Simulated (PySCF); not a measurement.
Br2Ge, singlet, geometry from GFN2-xTB.

The PySCF input:
```python
from pyscf import gto, scf, dft

mol = gto.Mole()
mol.atom = '''
    Ge    0.01682949    0.00687689    1.03311619
    Br    1.00009172   -1.51961211   -0.47860423
    Br   -1.01547868    1.51332467   -0.46595914
'''
mol.basis = '6-311g**'
mol.verbose = 4
mol.build()

mf = dft.RKS(mol)
mf.xc = 'm062x'
mf.kernel()
mf.analyze()
```

What does this run give for the nuclear repulsion energy, HOMO-LUMO gap, dipole moment?


The nuclear repulsion energy is 679.7088 Eh. The HOMO-LUMO gap comes out as 6.47 eV and the dipole moment is 2.20 D.
